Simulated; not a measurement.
Reactions of gallium trichloride (monomer).

Isolated molecules relaxed with PBE0-D4/def2-TZVP; ΔE leaves out vibrations. CCSD(T)/CBS is the MP2 limit (def2-TZVPP, def2-QZVPP) plus CCSD(T) − MP2 in def2-TZVPP, frozen cores. This one scheme is used for every species. DFT in def2-TZVPP. For Br, Ga, Ge outer-core shells are correlated without core-valence functions, which leaves a few kJ/mol of doubt a bond. Scalar relativity is left out up to krypton. Each species was taken in one conformer, which may not be the lowest.

| reaction | RPA@PBE/def2-TZVPP (kJ/mol) | PBE-D4 (kJ/mol) | B97M-V (kJ/mol) | CCSD(T)/CBS(def2) (kJ/mol) |
| --- | --- | --- | --- | --- |
| `[Cl][Ga]([Cl])[Cl]` + `C[SiH]([GeH3])C#N` → `N#[C][Ga]([Cl])[Cl]` + `C[SiH](Cl)[GeH3]` | 21 | 27 | 27 | 24 |
| `[Cl][Ga]([Cl])[Cl]` + CH₃NH₂ → `C[NH][Ga]([Cl])[Cl]` + HCl | 53 | 61 | 70 | 55 |
| `[Cl][Ga]([Cl])[Cl]` + H₂O → `[OH][Ga]([Cl])[Cl]` + HCl | 45 | 53 | 54 | 54 |
| `[Cl][Ga]([Cl])[Cl]` + HBr → `[Cl][Ga]([Cl])[Br]` + HCl | -12 | -12 | -8 | -13 |
| `[Cl][Ga]([Cl])[Cl]` + NH₃ → `[NH2][Ga]([Cl])[Cl]` + HCl | 59 | 67 | 74 | 60 |
| `[Cl][Ga]([Cl])[Cl]` + H₂S → `[SH][Ga]([Cl])[Cl]` + HCl | 17 | 12 | 19 | 15 |
| `[Cl][Ga]([Cl])[Cl]` + `O=C=NB(F)F` → `O=C=[N][Ga]([Cl])[Cl]` + `FB(F)Cl` | 49 | 60 | 63 | 54 |

Largest T1 diagnostic: 0.016, for `O=C=NB(F)F`.

Wall times of runs on species here (2 to 12 atoms): PBE-D4/def2-TZVPP single point (18 runs), 0.2 to 4.7 s each; PBE0-D4/def2-TZVP vibrational analysis (18 runs), 0.8 s to 5.5 min each. They ran on 2 to 4 threads of various AMD EPYC and Arm Neoverse processors (where recorded). Some hosts were shared with other jobs. The program was a development build.
